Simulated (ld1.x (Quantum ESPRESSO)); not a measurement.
**Po (Z = 84): variants of one TM potential**

Base potential:

polonium, norm-conserving Troullier–Martins (Kleinman–Bylander form), made with ld1.x (Quantum ESPRESSO) 7.5 (PBE, scalar-relativistic). Core [Xe] 4f14 5d10, reference 6s2 6p1 (charge +3). Waves: 6s (bound): rc 1.80 bohr; 6p (bound): rc 1.85 bohr; 6d channel at 0.3 Ry: rc 1.95 bohr. Local part: the d channel. Core correction: a·sin(br)/r model core inside 1.50 bohr.

Cutoffs, loose and tight: the cutoffs (Ry, on a coarse ladder) from which the occupation-weighted sum of valence levels, in a spherical-Bessel basis at the reference potential, stays within 10 and 1 mRy of its value at 400 Ry. They do not see the model core or the augmentation charge, which bear on the density cutoff. Test errors are all-electron minus pseudo excitation energies from the reference, over the configurations 6s2 6p4; 6s2 6p3; 6s2 6p2; 6s2 6p0; 6s1 6p4; 6s2 6p4.3; 6s1 6p5. A dash means not determined; rows that change the core or the reference have their own tests. The largest error is taken over the tests solved by every variant that gives reliable tests at all: 6s1 6p4; 6s2 6p0; 6s2 6p2.

A true bound ghost makes a file unfit for plane-wave use even where its test errors are small: the radial tests pick states by their node count and pass the ghost by. Where a test does run into it, the solver fails or the error is huge.

| change | outcome | cutoff, loose | cutoff, tight | bound ghosts | largest test error (meV) |
| --- | --- | --- | --- | --- | --- |
| base | generated | 30 Ry | 55 Ry | s, p | -72 |
| all radii but the core radius scaled by about 0.81 (s 1.46, p 1.50, d 1.60 bohr) | generated | 140 Ry | 180 Ry | p, s | -97 |
| all radii but the core radius scaled by about 1.05 (s 1.88, p 1.94, d 2.04 bohr) | generated | 30 Ry | 55 Ry | s, p | -73 |
| all radii but the core radius scaled by about 1.23 (s 2.22, p 2.28, d 2.40 bohr) | generated | 30 Ry | 45 Ry | s | 7 of 7 tests not solved or not reliable |
| all radii but the core radius scaled by about 1.33 (s 2.38, p 2.46, d 2.58 bohr) | generated | 21 Ry | 35 Ry | none | -60 |
| all radii but the core radius scaled by about 1.39 (s 2.50, p 2.56, d 2.70 bohr) | generated | 21 Ry | 30 Ry | none | -52 |

Question: What comes out with this change to the base: all radii but the core radius scaled by about 1.16 (s 2.08, p 2.14, d 2.26 bohr)?

Answer: outcome: generated; cutoff, loose: 30 Ry; cutoff, tight: 50 Ry; bound ghosts: s; largest test error (meV): -84.

Question: What comes out with this change to the base: all radii but the core radius scaled by about 0.74 (s 1.34, p 1.38, d 1.44 bohr)?

Answer: outcome: failed: run_pseudo: Errors in PS-KS equation. Cause: the pseudo-atom solver did not find the valence states with the expected number of nodes, which is the usual sign of a ghost state.

Question: What comes out with this change to the base: all radii but the core radius scaled by about 0.92 (s 1.66, p 1.70, d 1.80 bohr)?

Answer: outcome: generated; cutoff, loose: 45 Ry; cutoff, tight: 100 Ry; bound ghosts: s, p; largest test error (meV): -77.

Reading the sweep of the scale of all radii but the core radius (base = 1) (base included, trends over the rows without a ghost): Bound ghosts are found at 0.81, 0.92, 1, 1.05, 1.16, 1.23. The generation fails at 0.74.

Timing: 9 timed runs behind this (1 unconverged or failed) lasted 0.45 to 2.9 s of wall time each (median 1.6 s), on one thread (processor not recorded).
